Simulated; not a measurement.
`C[Si](F)(Cl)C#N` + CH₄ → `C[Si](C)(Cl)C#N` + H–F at 298.15 K and 1 bar (formal exchange of groups at the Si–F bond).

Program: an electronic-structure code. Geometries: PBE0-D4/def2-TZVP. ΔE: electronic, gas phase. CBS: MP2 limit from def2 TZ/QZ plus the TZ coupled-cluster correction, frozen cores. This one scheme is used for every species.

```
          species  CCSD(T)/CBS energy (Eh)  H − E (kJ/mol)  S (J/(mol·K))
`C[Si](F)(Cl)C#N`               -981.39630           155.5          363.6
              CH₄                -40.46206           127.4          186.2
`C[Si](C)(Cl)C#N`               -921.41227           247.2          380.8
              H–F               -100.39570            33.5          173.6
```

H − E and S are ideal-gas, rigid-rotor, harmonic terms from PBE0-D4/def2-TZVP, for one conformer and one mirror image of each species. 1 Eh = 2625.50 kJ/mol, R = 8.31446 J/(mol·K).

**Question.** By hand: ΔE, ΔH, ΔS and ΔG.

**Answer.** ΔE = (-921.41227) + (-100.39570) − (-981.39630) − (-40.46206) = 0.05039 Eh = 132.3 kJ/mol. Δ(H − E) = 247.2 + 33.5 − 155.5 − 127.4 = -2.2, so ΔH = 130.1 kJ/mol. ΔS = 380.8 + 173.6 − 363.6 − 186.2 = 4.6 J/(mol·K). ΔG = 130.1 − 298.15 × (4.6)/1000 = 128.7 kJ/mol.

**Question.** By hand: the equilibrium constant, and the temperature at which ΔG would vanish if ΔH and ΔS stayed fixed.

**Answer.** log₁₀ K = −ΔG/(RT ln 10) = -22.5. ΔG = 0 at ΔH/ΔS = 28283 K, far beyond where these terms or the molecules hold.

The number of gas molecules stays the same, so ΔS is small and ΔH decides. A doubt of 5 kJ/mol in ΔE shifts log₁₀ K by 0.9 here. Other conformers and mirror images would add mixing entropy, several J/(mol·K) or more a flexible species. These are equilibria of isolated gas molecules and say nothing of rates. Largest T1 diagnostic: 0.012 (customary marks: 0.02 for closed shells, 0.045 for open ones).

Wall times of runs on species here (2 to 12 atoms): PBE0-D4/def2-TZVP relaxation (4 runs), 0.76 to 31 s each on 2 to 4 threads, plus one NVIDIA H100 GPU for one of the runs; PBE0-D4/def2-TZVP vibrational analysis (4 runs), 1.2 s to 4.1 min each on 2 to 4 threads, plus one NVIDIA H100 GPU for one of the runs. They ran on AMD EPYC 7R13 or Arm Neoverse V2 (where recorded). Some hosts and some GPUs were shared with other jobs. The program was a development build.
